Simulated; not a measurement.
Saddle point of CH$_{9}$NOSi, singlet (SiNH₅O ([NH2][SiH2][OH]) + CH₄ → CH₆OSi ([CH3][SiH2][OH]) + NH₃; bonds formed: Si1–C7, N2–H6; bonds broken: Si1–N2, H6–C7), PBE0-D4/def2-TZVP structure:

```
13
angstrom
Si 0.2477 0.7984 0.0561
N -1.0467 -0.2738 0.8768
H 1.5447 0.6189 0.7410
H -0.0542 1.0889 -1.3712
O -0.1304 2.2937 0.7378
H -0.3803 -1.0135 0.2387
C 0.7227 -1.2836 -0.8037
H -1.9992 -0.1590 0.5538
H -1.0246 -0.2954 1.8890
H -0.6909 2.8649 0.2124
H 1.1537 -2.1108 -0.2224
H 1.5693 -0.8167 -1.3177
H 0.0882 -1.7120 -1.5905
```

Energies are electronic, without zero-point energy. Barriers and step energies count from the start structure reached by relaxing down the imaginary mode; all methods use the PBE0-D4 structures, on which another method's saddle can fall below an end. Program: an electronic-structure code. Basis: def2-TZVPP, with def2-QZVPP for the basis limit. Cores are frozen in the correlated methods. B3LYP uses VWN-RPA correlation. Extrapolation: Hartree–Fock as exp(−7.88 √X), correlation as X^−2.97.

```json
{"method": "SPW92", "barrier (eV)": "2.031", "step energy (eV)": "0.490"}
{"method": "PBE-D4", "barrier (eV)": "?", "step energy (eV)": "0.506"}
{"method": "BLYP-D4", "barrier (eV)": "?", "step energy (eV)": "0.567"}
{"method": "r2SCAN-D4", "barrier (eV)": "2.591", "step energy (eV)": "0.571"}
{"method": "B97M-V", "barrier (eV)": "?", "step energy (eV)": "0.553"}
{"method": "PBE0-D4", "barrier (eV)": "2.568", "step energy (eV)": "0.528"}
{"method": "B3LYP-D4", "barrier (eV)": "2.799", "step energy (eV)": "0.583"}
{"method": "r2SCAN0-D4", "barrier (eV)": "2.693", "step energy (eV)": "0.578"}
{"method": "BHLYP-D4", "barrier (eV)": "3.014", "step energy (eV)": "0.614"}
{"method": "CAM-B3LYP-D4", "barrier (eV)": "2.847", "step energy (eV)": "0.602"}
{"method": "wB97X-V", "barrier (eV)": "2.788", "step energy (eV)": "0.570"}
{"method": "wB97M-V", "barrier (eV)": "2.726", "step energy (eV)": "0.570"}
{"method": "B2PLYP", "barrier (eV)": "2.869", "step energy (eV)": "0.607"}
{"method": "PBE-QIDH", "barrier (eV)": "2.718", "step energy (eV)": "0.570"}
{"method": "RPA on PBE", "barrier (eV)": "2.809", "step energy (eV)": "0.558"}
{"method": "HF", "barrier (eV)": "3.625", "step energy (eV)": "0.705"}
{"method": "MP2", "barrier (eV)": "2.756", "step energy (eV)": "0.589"}
{"method": "CCSD", "barrier (eV)": "2.937", "step energy (eV)": "0.585"}
{"method": "CCSD(T)", "barrier (eV)": "2.812", "step energy (eV)": "0.569"}
```

**Question.** Fill in the withheld barriers. (Judge from chemistry; the value comes from the calculation.)

**Answer.** The calculation gives: PBE-D4 2.398; BLYP-D4 2.678; B97M-V 2.793 eV. Each is the energy of the saddle less that of the start structure, by the same method.

For comparison, the barrier by CCSD(T) at an estimated basis limit (MP2 extrapolated from triple and quadruple zeta, plus CCSD(T) − MP2 in triple zeta) is 2.806 eV.

T1 diagnostic: at most 0.011.

Labels in which every atom is bracketed show which atoms are joined, not bond orders.

For scale, one of the runs: CCSD(T)/def2-TZVPP, 261 basis functions, launched by `dft run in.yaml --threads 4 --pin off --events-out ev --progress --plain --max-ram 9574MiB`. Hardware: 4 CPU threads of an Intel Xeon, shared host. Wall time 2.9 min; peak host memory 6.3 GiB.
